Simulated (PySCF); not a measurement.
Match each property card to its molecule.

Structures:
1. `P` (PH3)
2. `Nc1cccnc1` (C5H6N2)
3. `FC1(F)C[C@H]1Cl` (C3H3ClF2)
4. `CCOC(=O)C1=CC=CC=C1` (C9H10O2)

Card P (geometry GFN2-xTB):
* Rotational constants A, B, C: 5.552, 1.920, 1.741 GHz
* Point group: C1
* HOMO energy (PBE0/pcSseg-1): -8.26 eV
* Dipole moment (PBE0/pcSseg-1): 2.21 D

Card Q (geometry GFN2-xTB):
* Rotational constants A, B, C: 138.825, 138.807, 125.386 GHz
* Dipole moment (PBE0/pcSseg-1): 1.03 D
* Isotropic shieldings of nuclei other than C and H, by class (GIAO PBE0/pcSseg-1): 611 (1 P) ppm
* Point group: C3v

Card R (geometry GFN2-xTB):
* Rotational constants A, B, C: 5.858, 2.706, 1.853 GHz
* Dipole moment (PBE0/pcSseg-1): 3.45 D
* Isotropic shieldings of nuclei other than C and H, by class (GIAO PBE0/pcSseg-1): -96 (1 N), 198 (1 N) ppm
* HOMO energy (PBE0/pcSseg-1): -6.21 eV
* 13C chemical shifts (computed TMS as zero) by class (GIAO PBE0/pcSseg-1): 147.0 (1 C), 144.1 (1 C), 139.6 (1 C), 128.5 (1 C), 122.8 (1 C) ppm

Card S (geometry GFN2-xTB):
- Rotational constants A, B, C: 2.973, 0.617, 0.539 GHz
- Dipole moment (PBE0/pcSseg-1): 1.89 D
- Isotropic shieldings of nuclei other than C and H, by class (GIAO PBE0/pcSseg-1): -71 (1 O), 131 (1 O) ppm
- HOMO energy (PBE0/pcSseg-1): -7.60 eV
- Point group: C1

Each SMILES stands for a single optimised conformer of the isolated species, non-relativistic unless stated. Electronic properties by PySCF. NMR classes are plain means over equivalent atoms (diastereotopic ones count apart unless rotation or inversion swaps them), as if these changed places fast.

Which card belongs to which structure?

P = 3, Q = 1, R = 2, S = 4. What ties each card to its structure:
- 1 (card Q), PH3, monoisotopic mass 34.0 u, 1 heavy atom: point group C3v; an oblate symmetric top (constants that symmetry makes equal differ by optimisation noise) with C = 125.386 GHz, the highest such constant on the cards; dipole 1.03 D.
- 2 (card R), C5H6N2, monoisotopic mass 94.1 u, 7 heavy atoms: 5 C in 5 classes; the least shielded carbon (147.0 ppm) is an aromatic carbon bearing nitrogen; an asymmetric top with C = 1.853 GHz; dipole 3.45 D.
- 3 (card P), C3H3ClF2, monoisotopic mass 112.0 u, 6 heavy atoms: an asymmetric top with C = 1.741 GHz; dipole 2.21 D.
- 4 (card S), C9H10O2, monoisotopic mass 150.1 u, 11 heavy atoms: an asymmetric top with C = 0.539 GHz, the lowest such constant on the cards; dipole 1.89 D.

Timing: 4 timed runs behind this (PBE0/pcSseg-1 NMR shielding; inputs of 4 to 21 atoms) took 1.5 to 48 s of wall time each, on one thread (processor not recorded).
